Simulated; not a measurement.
Reactions of `O[SiH](O)C[SiH](F)F`.

Program: an electronic-structure code. Geometries: PBE0-D4/def2-TZVP. ΔE: electronic, gas phase. CBS: MP2 limit from def2 TZ/QZ plus the TZ coupled-cluster correction, frozen cores. This one scheme is used for every species. Triplets are unrestricted, without spin–orbit coupling. For Br outer-core shells are correlated without core-valence functions, which leaves a few kJ/mol of doubt a bond. Scalar relativity is left out up to krypton. Each species was taken in one conformer, which may not be the lowest.

```csv
reaction,CCSD(T)/CBS(def2) (kJ/mol)
`O[SiH](O)C[SiH](F)F` + HBr → `F[SiH](F)Br` + `C[SiH](O)O`,-74
`O[SiH](O)C[SiH](F)F` + `O[SiH](F)F` → `O[SiH](O)O[SiH](F)F` + `C[SiH](F)F`,-121
`O[SiH](O)C[SiH](F)F` + `CN[SiH2]F` → `CN([SiH2]F)[SiH](O)O` + `C[SiH](F)F`,-57
`O[SiH](O)C[SiH](F)F` + H₂O → `OC[SiH](F)F` + `O[SiH2]O`,?
`O[SiH](O)C[SiH](F)F` → `[CH2]` (triplet) + `O[SiH](O)[SiH](F)F`,540
`O[SiH](O)C[SiH](F)F` + `C[SiH](F)S` → `C[SiH](F)S[SiH](O)O` + `C[SiH](F)F`,?
`O[SiH](O)C[SiH](F)F` → `O[SiH](O)CF` + `F[SiH]`,503
```

Task: Fill in the missing values. (Estimate.)

Result: the program gave: `O[SiH](O)C[SiH](F)F` + H₂O → `OC[SiH](F)F` + `O[SiH2]O`: +149.0 kJ/mol; `O[SiH](O)C[SiH](F)F` + `C[SiH](F)S` → `C[SiH](F)S[SiH](O)O` + `C[SiH](F)F`: -64.2 kJ/mol.

Largest T1 diagnostic: 0.015, for `F[SiH]`.

Wall-clock times of runs on species here: PBE0-D4/def2-TZVP vibrational analysis (12 runs), 0.8 s to 3.2 min each. They ran on 2 to 4 threads of AMD EPYC 7R13 or Arm Neoverse V1 (where recorded), plus one NVIDIA H100 GPU for one of the runs. Some shared hosts and GPUs; development build.
